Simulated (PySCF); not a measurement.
# How methods differ on the ionisation energy of Cm(79+)

Cm(79+) [Ne] 3s2 3p5 (2P) → Cm(80+) [Ne] 3s2 3p4 (3P), as a difference of total energies. Calculation: PySCF 2.14, in an even-tempered Gaussian basis (16 s from 28 bohr⁻², ratio 2.5; 10 p from 37 bohr⁻², ratio 2.5; 4 d from 140 bohr⁻², ratio 2.7; 4 f from 220 bohr⁻², ratio 2.7); no relativity, point nucleus. Correlated levels: outer shells: 1s2 frozen; virtual orbitals above 40 to 60 times the deepest correlated orbital energy dropped. The calculations carry no spin-orbit coupling.

| method | ionisation energy (eV) |
| --- | --- |
| UHF | 10602.7 |
| LDA | 10605.2 |
| PBE | 10606.5 |
| PBE0 | 10606.1 |
| B3LYP | 10606.7 |
| MP2 (outer shells) | 10603.7 |
| SCS-MP2 (outer shells) | 10603.5 |

**Question.** Estimate what r2SCAN gives.

**Answer.** 10606.1 eV, closest to PBE0 among the rows shown.

**Question.** Estimate what B97-3 gives.

**Answer.** 10606.0 eV, closest to PBE0 among the rows shown.

Spin-orbit coupling is strong in these open shells (close to jj coupling). The scalar numbers leave it out and a first-order estimate fails, so it can dominate the gap to the real levels.

All relativistic terms are absent from these numbers, so their closeness to the reference says little about the methods.

For comparison: 10920 ± 140 eV (theoretical estimate listed by NIST; NIST Atomic Spectra Database, ionization energies).
